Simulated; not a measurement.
Coupled-cluster diagnostics for Ge2O.

Geometry of the singlet (r2SCAN-D4/def2-TZVP):

Cartesian coordinates in Å:
```
Ge -1.198 0.794 1.020
Ge 1.198 -0.794 -1.020
O 0.000 0.000 0.000
```

Correlated methods freeze 19 core orbitals; core or outer-core shells of Ge are correlated, in sets that lack core-valence functions. Another isomer (singlet) lies 1.46 eV lower at PBE0-D4/def2-TZVP; other spin states weren't run for this one.

Task: Estimate the CCSD(T) correlation energy, the shares of MP2 and (T), T1 and the reference's ⟨S²⟩ for: charge 0, singlet, own geometry in def2-TZVPP; and the rough time on 4 threads of Arm Neoverse N1 on a shared host.

Result: 
```json
{"state": "charge 0, singlet, own geometry", "basis": "def2-TZVPP", "correlation (eV)": "-20.226", "MP2 share (%)": "95.1", "(T) share (%)": "5.8", "T1": "0.016", "⟨S²⟩ (pure)": "0.00 (0.00)", "wall time": "54 s", "remarks": "flagged by the program, restricted SCF unstable"}
```
Customary marks for T1 are 0.02 (closed shells), 0.045 (open shells) and about 0.05 (3d metals). T1 stays under 0.02 throughout.
